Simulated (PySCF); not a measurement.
C2H6BNO, neutral, multiplicity 1.

```xyz
11

B      1.2351    -0.4715    -1.1158
H      1.4888    -1.6486    -0.8711
H      2.1403     0.3095    -0.8561
O      0.5363    -0.1666    -2.3051
H      0.0726    -0.9375    -2.6467
C     -1.3357     0.5865     2.1863
C     -0.4805     0.1926     1.0778
N      0.2002    -0.1111     0.1994
H     -1.5831    -0.2892     2.8049
H     -2.2671     1.0259     1.7987
H     -0.8215     1.3335     2.8097
```

Geometry optimised at B3LYP-D3(BJ)/def2-SVP. The structure was generated by enumeration; whether it is a known compound was not checked.

Method: PBE/pcSseg-1 (PySCF). Non-relativistic, no solvent.

Computed absolute GIAO shielding of each atom: isotropic value and principal components (ppm):
```csv
atom,σ(iso),σ11,σ22,σ33,span
B1,99.5,81.0,100.9,116.6,35.7
H2,27.5,24.4,28.7,29.4,5.0
H3,27.5,24.5,28.7,29.3,4.9
O4,283.6,251.6,266.7,332.5,80.8
H5,30.5,23.8,27.0,40.8,17.0
C6,177.9,168.7,170.1,195.0,26.3
C7,65.9,-26.2,-21.5,245.4,271.7
N8,6.4,-156.7,-144.9,320.7,477.4
H9,29.1,24.6,27.1,35.7,11.1
H10,29.0,24.6,27.1,35.3,10.7
H11,29.0,24.5,27.0,35.5,11.0
```
